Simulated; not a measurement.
Reactions of H$_{6}$NSbSi, SMILES `[SiH3][NH][SbH2]`.

Gas-phase electronic energies from the program, PBE0-D4/def2-TZVP geometries. CCSD(T)/CBS adds triple-zeta CCSD(T) − MP2 to the extrapolated MP2 energy (def2 sets, frozen cores). This one scheme is used for every species. Functionals use def2-TZVPP. def2 core potentials past Kr. For Ga, Sb outer-core shells are correlated without core-valence functions, which leaves a few kJ/mol of doubt a bond. Scalar relativity is left out up to krypton. One conformer a species, not always the lowest.

```json
{"reaction": "`[SiH3][NH][SbH2]` + `[OH][Al]([OH])[OH]` → `[OH][Al]([OH])[O][SiH3]` + `[NH2][SbH2]`", "CCSD(T)/CBS(def2) (kJ/mol)": "-49"}
{"reaction": "`[SiH3][NH][SbH2]` + `[SiH3][AlH][SH]` → `[SiH3][AlH][S][SiH3]` + `[NH2][SbH2]`", "CCSD(T)/CBS(def2) (kJ/mol)": "-4"}
{"reaction": "`[SiH3][NH][SbH2]` + `NB(O)O` → `NB(O)O[SiH3]` + `[NH2][SbH2]`", "CCSD(T)/CBS(def2) (kJ/mol)": "-33"}
{"reaction": "`[SiH3][NH][SbH2]` + H₂ → `[SbH3]` + `N[SiH3]`", "CCSD(T)/CBS(def2) (kJ/mol)": "?"}
{"reaction": "`[SiH3][NH][SbH2]` + `NC=O` → `O=C[NH][SbH2]` + `N[SiH3]`", "CCSD(T)/CBS(def2) (kJ/mol)": "-9"}
{"reaction": "`[SiH3][NH][SbH2]` + `N[Si](N)(O)O` → `N[Si](N)(O)O[SiH3]` + `[NH2][SbH2]`", "CCSD(T)/CBS(def2) (kJ/mol)": "-48"}
{"reaction": "`[SiH3][NH][SbH2]` + `[CH2]1[CH2][GaH]1` → `[SiH3][CH]1[CH2][GaH]1` + `[NH2][SbH2]`", "CCSD(T)/CBS(def2) (kJ/mol)": "?"}
{"reaction": "`[SiH3][NH][SbH2]` + `C[SiH2]O` → `C[SiH](O)[SbH2]` + `N[SiH3]`", "CCSD(T)/CBS(def2) (kJ/mol)": "-41"}
{"reaction": "`[SiH3][NH][SbH2]` + `N[SiH](O)Cl` → `N[Si](O)(Cl)[SbH2]` + `N[SiH3]`", "CCSD(T)/CBS(def2) (kJ/mol)": "-39"}
{"reaction": "`[SiH3][NH][SbH2]` + `CCCS` → `S[CH2][SbH2]` + `CCN[SiH3]`", "CCSD(T)/CBS(def2) (kJ/mol)": "?"}
```

Q: Fill in the missing values. (An estimate is asked.)

A: Computed: `[SiH3][NH][SbH2]` + H₂ → `[SbH3]` + `N[SiH3]`: -26.1 kJ/mol; `[SiH3][NH][SbH2]` + `[CH2]1[CH2][GaH]1` → `[SiH3][CH]1[CH2][GaH]1` + `[NH2][SbH2]`: -1.9 kJ/mol; `[SiH3][NH][SbH2]` + `CCCS` → `S[CH2][SbH2]` + `CCN[SiH3]`: +54.4 kJ/mol.

Largest T1 diagnostic: 0.017, for `[SiH3][CH]1[CH2][GaH]1`.

Wall-clock times of runs on species here (2 to 14 atoms): PBE0-D4/def2-TZVPP single point (24 runs), 0.05 to 10 s each on 2 to 4 threads, plus one NVIDIA H100 GPU for one of the runs; PBE0-D4/def2-TZVP relaxation (24 runs), 0.15 s to 1.7 min each on 2 to 4 threads, plus one NVIDIA H100 GPU for 2 of the runs; CCSD(T)/def2-TZVPP single point (24 runs), 0.1 s to 5 min each on 2 to 4 threads, plus one NVIDIA H100 GPU for 3 of the runs; PBE0-D4/def2-TZVP vibrational analysis (19 runs), 0.15 s to 5 min each on 2 to 4 threads. They ran on various AMD EPYC, Arm Neoverse and Intel Xeon processors (where recorded). Some hosts and some GPUs were shared, and the program was a development build.
